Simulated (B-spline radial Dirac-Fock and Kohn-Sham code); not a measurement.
Binding energies of Rn²⁴⁺ at several levels of theory

System: radon as Rn²⁴⁺, 1s2 2s2 2p6 3s2 3p6 3d10 4s2 4p6 4d10 4f14 5s2.

The density-functional columns are spherical, spin-unpolarised Dirac-Kohn-Sham results without Breit or QED terms: −ε is minus the orbital energy of the initial state and ΔSCF the difference of two total energies. The reference in the last column comes from Dirac-Fock (average of configuration) total-energy differences with a finite nucleus, the Breit interaction including its frequency dependence, and self-energy and vacuum-polarisation corrections. All numbers are from a radial atomic solver, in eV; a selection of levels is shown. The Kohn-Sham columns are given as differences from the reference. For the 1s level of heavy atoms much of the gap between ΔSCF and the reference is the Breit and QED part, -581.5 eV here; for other levels the error of the functional can be larger.

| level | LDA −ε − DF | LDA ΔSCF − DF | Dirac-Fock |
| --- | --- | --- | --- |
| 1s | -131.5 | +573.6 | 99045.1 |
| 2s | -191.3 | -47.2 | 18695.9 |
| 2p1/2 | -127.8 | +56.1 | 17973.0 |
| 2p3/2 | -156.5 | -5.7 | 15252.1 |
| 3s | -115.9 | -64.4 | 5106.0 |
| 3p1/2 | -93.4 | -38.5 | 4781.3 |
| 3p3/2 | -93.8 | -44.5 | 4158.4 |
| 3d3/2 | -70.8 | -13.4 | 3639.7 |
| 3d5/2 | -73.1 | -17.6 | 3511.1 |
| 4s | -67.8 | -39.6 | 1701.0 |
| 4p1/2 | -57.2 | -29.0 | 1556.3 |
| 4p3/2 | -56.6 | -30.1 | 1396.1 |
| 4d3/2 | -43.2 | -16.7 | 1163.9 |
| 4d5/2 | -43.3 | -17.2 | 1133.7 |
| 4f5/2 | -25.3 | +1.3 | 829.1 |
| 4f7/2 | -25.7 | +0.6 | 821.9 |
| 5s | -5.3 | +10.7 | 741.3 |

For the outermost level NIST gives 760 ± 40 eV (theoretical); the differences from it are LDA −ε -24.05, LDA ΔSCF -7.97, Dirac-Fock -18.71 eV.

Values without a named source are computed, but for edge energies of neutral atoms, which are taken from tables.
